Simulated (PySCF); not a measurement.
This PySCF input asks for the NMR shieldings of SMILES C#C[Si@](C)([SeH])N(C)C, C5H11NSeSi; the geometry comes from GFN2-xTB.

```python
import basis_set_exchange as bse
import numpy as np
from pyscf import gto, dft
from pyscf.prop import nmr

atoms = """
C    -0.971283    2.454497    1.912345
C    -0.359175    1.650416    1.259266
Si    0.564566    0.447919    0.171959
C     1.770130   -0.540182    1.254955
Se    1.760388    1.714732   -1.358091
N    -0.422226   -0.597014   -0.767829
C    -1.069597   -1.737989   -0.169309
C    -1.108678   -0.133348   -1.947670
H    -1.499838    3.152028    2.497234
H     2.307825   -1.283817    0.675495
H     2.498723    0.127762    1.703222
H     1.250231   -1.044425    2.061523
H     2.845139    1.963395   -0.459219
H    -1.144452   -2.543197   -0.904421
H    -0.491492   -2.091267    0.678775
H    -2.080730   -1.491894    0.175154
H    -2.132728    0.183635   -1.720201
H    -0.575954    0.712367   -2.380701
H    -1.150650   -0.934366   -2.689952
"""
names = dict.fromkeys(["C", "Si", "Se", "N", "H"], "pcSseg-1")
basis = {el: gto.basis.parse(bse.get_basis(n, elements=[el], fmt="nwchem")) for el, n in names.items()}
mol = gto.M(atom=atoms, basis=basis, charge=0, verbose=0)
mf = dft.RKS(mol, xc="PBE0")
mf.grids.level = 2
mf.grids.alignment = dft.numint.BLKSIZE   # the property module wants whole blocks of grid points
mf.conv_tol = 1e-9
mf.kernel()

calc = nmr.RKS(mf)   # GIAO
C = mf.mo_coeff
Co = C[:, mf.mo_occ > 0]
resp = mf.gen_response(singlet=True, hermi=2)
def vind(x):   # induced exchange potential for any number of trial vectors
    d = np.einsum("pi,xij,qj->xpq", C, 2 * x.reshape(-1, C.shape[1], Co.shape[1]), Co, optimize=True)
    return np.einsum("xpq,pi,qj->xij", resp(d - d.transpose(0, 2, 1)), C, Co, optimize=True).ravel()
mo1, _ = nmr.rhf.solve_mo1(calc, with_cphf=vind)
sigma = calc.kernel(mo1)
for i, s in enumerate(sigma):   # ppm
    print("%2d %-2s %9.2f" % (i, mol.atom_pure_symbol(i), np.trace(s) / 3))
```

Question: What are the results?

Answer: 
```
 0 C      84.60
 1 C      94.34
 2 Si    360.28
 3 C     181.15
 4 Se   2112.27
 5 N     235.70
 6 C     148.05
 7 C     146.04
 8 H      29.56
 9 H      31.30
10 H      31.46
11 H      31.02
12 H      31.50
13 H      29.28
14 H      28.93
15 H      29.21
16 H      29.20
17 H      28.98
18 H      29.25
```

These numbers come from an equivalent density-fitted implementation of the same equations, which agrees with the script to about 0.01 ppm for H and up to a few tenths of a ppm for heavy atoms, so last digits may differ.

Relativistic effects, spin–orbit coupling among them, are left out; they matter for Se and for the light atoms bonded to it.

Size and cost of the density-fitted run: 222 basis functions, 110 s wall time on 1 thread of an Arm Neoverse N1, shared host; peak memory 1.1 GiB.
